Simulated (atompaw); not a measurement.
# Logarithmic derivatives: Am, PAW (atompaw)

```
Element                 : americium
Generator               : atompaw 4.2.0.5
Type                    : PAW
Functional              : PBE
Relativity              : scalar-relativistic
Frozen core             : [Xe] 4f14 5d10
Valence charge          : 17
Reference configuration : 5f6 6s2 6p6 6d1 7s2 7p0
Partial waves           : 6s (bound); 7s (bound); 6p (bound); 7p (bound, empty); 6d (bound); 6d channel at 0.15 Ry; 5f (bound); 5f channel at 1.4 Ry
Local potential         : ultrasoft scheme with l = 4 at 0 Ry, radius 2.20 bohr
Core correction         : smooth core density matched at 2.05 bohr
Augmentation charge     : besselshape compensation charge, radius 2.80 bohr; PAW radius 3.00 bohr; waves and projectors: bloechl
```

The phase is arctan(r·u′/u) with u = r·R(r), unwrapped; energies in Ry, scanned from -6 to 5 Ry. A pole is an energy at which the radial function vanishes at the test radius. The pseudo phase is shifted by a multiple of π to meet the all-electron one at the reference energy, and phase errors are pseudo minus all-electron; the curves can meet again beyond the range given. Levels narrower than the energy grid can be missing from the lists of poles.

Task: For each channel, where are the poles, and over which energies does the pseudopotential scatter like the atom?

Result:

| channel | radius (bohr) | reference energy (Ry) | poles, all-electron | poles, pseudo | unbroken range about the reference energy with phases within 0.05 rad | phase error 1 Ry above the reference energy (rad) |
| --- | --- | --- | --- | --- | --- | --- |
| s | 3.01 | -0.33 | -3.93, 2.16 | -3.93, 1.67, 4.05 | below 1.6 | -0.019 |
| p | 3.01 | -0.08 | -1.68, 3.98 | -1.68, 3.44 | below 3.6 | -0.018 |
| d | 3.01 | -0.15 | 0.78 | 0.54, 0.82 | below 0.5 | -3.132 |
| f | 3.01 | -0.44 | -0.37, 3.79 | -0.37, 3.96 | the whole range | +0.001 |

Phases in the s channel:

| E (Ry) | all-electron | pseudo |
| --- | --- | --- |
| -6.00 | 1.420 | 1.419 |
| -5.76 | 1.415 | 1.415 |
| -5.52 | 1.411 | 1.410 |
| -5.28 | 1.405 | 1.404 |
| -5.04 | 1.398 | 1.398 |
| -4.80 | 1.390 | 1.389 |
| -4.56 | 1.378 | 1.377 |
| -4.32 | 1.355 | 1.354 |
| -4.08 | 1.226 | 1.225 |
| -3.84 | -1.684 | -1.684 |
| -3.60 | -1.737 | -1.738 |
| -3.36 | -1.757 | -1.758 |
| -3.12 | -1.773 | -1.774 |
| -2.88 | -1.787 | -1.789 |
| -2.64 | -1.803 | -1.804 |
| -2.40 | -1.821 | -1.822 |
| -2.16 | -1.841 | -1.843 |
| -1.92 | -1.866 | -1.868 |
| -1.68 | -1.898 | -1.900 |
| -1.44 | -1.940 | -1.942 |
| -1.20 | -1.997 | -1.999 |
| -0.96 | -2.082 | -2.084 |
| -0.72 | -2.218 | -2.220 |
| -0.48 | -2.461 | -2.462 |
| -0.24 | -2.918 | -2.918 |
| 0.00 | -3.561 | -3.567 |
| 0.24 | -4.035 | -4.047 |
| 0.48 | -4.288 | -4.305 |
| 0.72 | -4.430 | -4.450 |
| 0.96 | -4.519 | -4.543 |
| 1.20 | -4.580 | -4.610 |
| 1.44 | -4.624 | -4.665 |
| 1.68 | -4.659 | -4.714 |
| 1.92 | -4.688 | -4.769 |
| 2.16 | -4.712 | -4.845 |
| 2.40 | -4.734 | -5.013 |
| 2.64 | -4.755 | -6.024 |
| 2.88 | -4.775 | -7.474 |
| 3.12 | -4.794 | -7.682 |
| 3.36 | -4.815 | -7.759 |
| 3.60 | -4.837 | -7.802 |
| 3.84 | -4.862 | -7.833 |
| 4.08 | -4.892 | -7.856 |
| 4.32 | -4.928 | -7.877 |
| 4.56 | -4.976 | -7.896 |
| 4.80 | -5.043 | -7.914 |

Time and hardware: the atompaw run behind this needed 23 s of wall time on one thread (processor not recorded).
